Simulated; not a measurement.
Ionisation ladder of oxygen, from O3+ to O7+. Each ion is in the ground configuration listed by NIST, and IE = E(next ion) - E(this ion), with E = 0 for the bare nucleus. Method: Dirac Kohn-Sham, PBEsol, spin-unpolarised, spherical densities, finite nucleus; open shells are shared between the two j in proportion to 2j + 1; Fermi nuclear charge, rms radius 2.6991 fm; computed with a radial shooting solver on a logarithmic mesh with Libxc functionals.

species  configuration  IE, Delta-SCF (eV)  <r> HOMO (bohr)  IE, NIST (eV)       kind  error (eV)
O3+       [He] 2s2 2p1              76.645            0.921         77.414       exp.      -0.769
O4+           [He] 2s2              113.91            0.932         113.90       exp.        0.0
O5+           [He] 2s1              136.46            0.896         138.12  semi-emp.        -1.7
O6+               [He]              746.93            0.198         739.33     theory        +7.6
O7+                1s1              856.53            0.190         871.41     theory       -14.9

Reference values: NIST Atomic Spectra Database (exp. = measured, semi-emp. = semi-empirical, theory = theoretical value adopted there). The ionisation energy per charge of the ion left behind rises most, in proportion, at O6+ ([He]), from 22.743 to 106.70 eV. Against the entries that are not theoretical the mean signed error is -0.7 % and the largest -1.2 %. Spin polarisation and multiplet splitting are left out, so open shells lie too high by an amount that depends on their filling.

Beside tabulated values, note that spin-unpolarised runs miss the spin-polarisation part of the exchange energy of open shells.

Time and hardware: 5 timed runs behind this took 0.02 to 3.5 s of wall time each (median 0.03 s), on one thread (processor not recorded).
